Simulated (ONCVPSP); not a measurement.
**Ac (Z = 89), ONCV: configuration errors across variants**

* Element: Ac (Z = 89)
* Generator: ONCVPSP 4.0.1
* Type: optimised norm-conserving Vanderbilt (ONCV)
* Functional: PBE
* Relativity: scalar-relativistic
* Frozen core: [Xe] 4f14
* Valence charge: 21
* Reference configuration: 5d10 6s2 6p6 6d1 7s2
* Partial waves: 6s+7s: rc 2.65 bohr, ncon 3, nbas 8, qcut 5 1/bohr, 2 projectors; 6p: rc 2.85 bohr, ncon 4, nbas 7, qcut 3.9 1/bohr, 2 projectors, debl 2.1 Ha; 5d+6d: rc 1.40 bohr, ncon 4, nbas 9, qcut 12.5 1/bohr, 2 projectors; f scattering state at 0.39 Ha: rc 2.30 bohr, ncon 5, nbas 9, qcut 5.4 1/bohr, 2 projectors, debl 1.2 Ha
* Local potential: polynomial inside 0.95 bohr (lpopt 5, dvloc0 0 Ha)
* Core correction: Teter function, fcfact 2.5, rcfact 1.6

In the f channel the program set the typed energies aside and used 0.001, 1.201 Ha.

All-electron excitation energies from the reference (eV): (1) 5d10 6s2 6p6 6d1 7s1 6.260; (2) 5d10 6s2 6p6 6d1 7s0 17.509; (3) 5d10 6s2 6p6 6d1 7s1 7p1 2.840.

2 further variants failed, have other tests or too few solved ones, and are left out.

A true bound ghost makes a file unfit for plane-wave use even where its test errors are small: the radial tests pick states by their node count and pass the ghost by.

Errors AE − PS in meV (a dash: test not solved or not reliable):

| change | (1) | (2) | (3) | bound ghosts | GHOST(+) flags above zero |
| --- | --- | --- | --- | --- | --- |
| base | -2.1 | -6.7 | +1.5 | s, p, f | s |
| p: rc 3.12 | -2.0 | -5.6 | +4.2 | s, p, f | s |
| f: nproj 3 | -2.1 | -6.7 | +1.5 | s, p | s |
| local potential polynomial inside 1.30 bohr (lpopt 3, dvloc0 3 Ha) | -2.1 | -6.2 | +2.5 | s | p |

Give the same row for: core correction Teter function, fcfact 2.5, rcfact 1.54.

-2.1, -6.6, +1.5; bound ghosts: s, p, f; GHOST(+) flags above zero: s.

Timing: 5 timed runs behind this took 6.8 to 7.4 s of wall time each (median 6.9 s), on one thread (processor not recorded).
